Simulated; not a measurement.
Reactions of CH7FGeSi, SMILES `C[SiH2][GeH2][F]`.

Calculated with an electronic-structure code (gas phase, PBE0-D4/def2-TZVP geometries, no zero-point term in ΔE). CCSD(T)/CBS is the MP2 limit (def2-TZVPP, def2-QZVPP) plus CCSD(T) − MP2 in def2-TZVPP, frozen cores. This one scheme is used for every species. def2 core potentials past Kr. For Br, Ge, In, Te outer-core shells are correlated without core-valence functions, which leaves a few kJ/mol of doubt a bond. Scalar relativity is left out up to krypton. Each species was taken in one conformer, which may not be the lowest.

```
                                                                            reaction  CCSD/CBS(def2) (kJ/mol)  HF/CBS(def2) (kJ/mol)  CCSD(T)/CBS(def2) (kJ/mol)
`C[SiH2][GeH2][F]` + `[SH][In]([Cl])[Cl]` → `C[S][In]([Cl])[Cl]` + `[F][GeH2][SiH3]`                       58                     57                          57
           `C[SiH2][GeH2][F]` + `S[SiH](Cl)Cl` → `C[SiH2]S[SiH](Cl)Cl` + `[F][GeH3]`                      -56                    -56                         -59
                           `C[SiH2][GeH2][F]` + `BCS` → `BC[S][GeH2][F]` + `C[SiH3]`                      -45                    -53                         -46
                   `C[SiH2][GeH2][F]` + dimethylamine → `C[SiH2]N(C)C` + `[F][GeH3]`                      -33                    -41                         -33
                               `C[SiH2][GeH2][F]` + `SS` → `C[SiH2]SS` + `[F][GeH3]`                      -48                    -52                         -50
                `C[SiH2][GeH2][F]` + `OB(O)[TeH]` → `C[SiH2][Te]B(O)O` + `[F][GeH3]`                      -58                    -61                         -59
                              `C[SiH2][GeH2][F]` + HCl → `[F][GeH2][Cl]` + `C[SiH3]`                      -64                    -89                         -62
                       `C[SiH2][GeH2][F]` + `[InH3]` → `[F][GeH2][InH2]` + `C[SiH3]`                      -38                    -41                         -37
                               `C[SiH2][GeH2][F]` + `BN` → `BN[SiH2]C` + `[F][GeH3]`                      -31                    -47                         -29
                              `C[SiH2][GeH2][F]` + HBr → `[F][GeH2][Br]` + `C[SiH3]`                      -71                    -94                         -69
```

Largest T1 diagnostic: 0.014, for `[InH3]`.

Wall times of runs on species here (2 to 16 atoms): PBE0-D4/def2-TZVPP single point (24 runs), 0.2 to 6 s each on 2 to 4 threads, plus one NVIDIA H100 GPU for 3 of the runs; MP2/def2-QZVPP single point (17 runs), 3.6 to 39 s each on 2 to 4 threads, plus one NVIDIA H100 GPU for 3 of the runs; CCSD(T)/def2-QZVPP single point (6 runs), 0.95 to 33 s each on 2 threads, plus one NVIDIA H100 GPU for one of the runs; PBE0-D4/def2-TZVP vibrational analysis (21 runs), 1.5 s to 3.8 min each on 2 to 4 threads, plus one NVIDIA H100 GPU for one of the runs. They ran on various AMD EPYC and Arm Neoverse processors (where recorded). Some hosts and some GPUs were shared with other jobs. The program was a development build.
